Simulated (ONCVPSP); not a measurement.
PBE ONCV dataset for Po, scalar-relativistic all-electron reference.

```
Element                 : Po (Z = 84)
Generator               : ONCVPSP 4.0.1
Type                    : optimised norm-conserving Vanderbilt (ONCV)
Functional              : PBE
Relativity              : scalar-relativistic
Frozen core             : [Xe] 4f14
Valence charge          : 16
Reference configuration : 5d10 6s2 6p2 (charge +2)
Partial waves           : 6s: rc 1.55 bohr, ncon 3, nbas 8, qcut 3.3 1/bohr, 2 projectors, debl 1.8 Ha; 6p: rc 2.05 bohr, ncon 4, nbas 8, qcut 4.5 1/bohr, 2 projectors, debl 3.5 Ha; 5d: rc 1.50 bohr, ncon 3, nbas 7, qcut 9.2 1/bohr, 2 projectors, debl 1.8 Ha
Local potential         : polynomial inside 0.95 bohr (lpopt 4, dvloc0 3 Ha)
Core correction         : none
```

In the d channel the program set the typed energies aside and used -1.892, 0.250 Ha.

Task: Does the generator finish with these settings?

Result: Yes, a potential is produced and its reference levels are reproduced.

Task: Estimate the cutoffs (Ha) at which the residual kinetic energy of the hardest occupied pseudo-wave falls to 1 and 0.1 mHa per electron.

Result: 29 Ha and 56 Ha.

Task: Does the potential have ghost states?

Result: Ghosts flagged at negative energy: s at -131.3 eV, p at -38.9 eV; GHOST(+) flagged for s at 137.8 eV. A true bound ghost makes a file unfit for plane-wave use.

Its largest configuration-test error is -10 meV (5d10 6s2 6p1). 2 of 4 tests not solved or not reliable.

Timing: the ONCVPSP run behind this took 3 s (wall time) on one thread (processor not recorded).
